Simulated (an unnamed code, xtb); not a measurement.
C4H6BFSi: 9 structures ranked

9 gas-phase structures of C4H6BFSi, from a drawn sample of its isomers (lower ones may exist). Each was relaxed with GFN2-xTB:

A. `BC1=CC(F)=C[SiH2]1`, a singlet
B. `B[Si]1(F)C=CC=C1`, a singlet
C. `BC1=CC=C[Si@@H]1F`, a singlet
D. `BC1=C[SiH2]C(F)=C1`, a singlet
E. `BC1=C(F)[SiH2]C=C1`, a singlet
F. `BC1=CC=C(F)[SiH2]1`, a singlet
G. `BC1=C(F)C=C[SiH2]1`, a singlet
H. `BC1=C[Si@@H](F)C=C1`, a singlet
I. `BC1=C[SiH2]C=C1F`, a singlet

Which do you expect lowest at r2SCAN-D4/def2-SVP//GFN2-xTB, and how would the others follow?

Calculated order at r2SCAN-D4/def2-SVP//GFN2-xTB: C (0.0), H (3.7), B (15.5), G (32.8), A (36.4), I (39.7), F (40.4), E (43.4), D (48.0) kcal/mol. Less than 1 kcal/mol parts I and F, so the order within that pair means little.

Energies above the lowest of each column, in kcal/mol; the last columns are at r2SCAN-D4/def2-SVP geometries and were run for some of them only (a dash: not run or not comparable):

```csv
structure,GFN2-xTB,HF/STO-3G,r2SCAN-D4/def2-SVP//GFN2-xTB,r2SCAN-D4/def2-SVP,CCSD(T)/def2-SVP + ΔMP2/def2-TZVPP
C,0.0,0.0,0.0,0.0,0.0
H,3.3,0.4,3.7,5.1,3.5
B,14.8,11.8,15.5,14.4,14.2
G,32.5,4.8,32.8,–,–
A,33.5,9.0,36.4,–,–
I,35.8,9.3,39.7,–,–
F,35.2,8.8,40.4,–,–
E,37.3,8.8,43.4,–,–
D,38.6,12.9,48.0,–,–
```

Every level run on C puts it lowest or level with the lowest. Flexible structures stand in one conformer each, not always the lowest. Frequencies (GFN2-xTB) were run for B, C, H alone. ΔMP2 is the change of the MP2 energy from the smaller to the larger basis.

Over these structures GFN2-xTB departs from r2SCAN-D4/def2-SVP//GFN2-xTB by 2.6 kcal/mol on average once a common shift is removed. The r2SCAN-D4/def2-SVP//GFN2-xTB energy: about 9.7 s on a shared host (unnamed code, xtb 6.7.1).

Hardware for the timed runs behind this: 2 threads of Intel Xeon at 2.5 GHz (Skylake/Cascade Lake). The machines were shared with other jobs. The unnamed code was a development build.
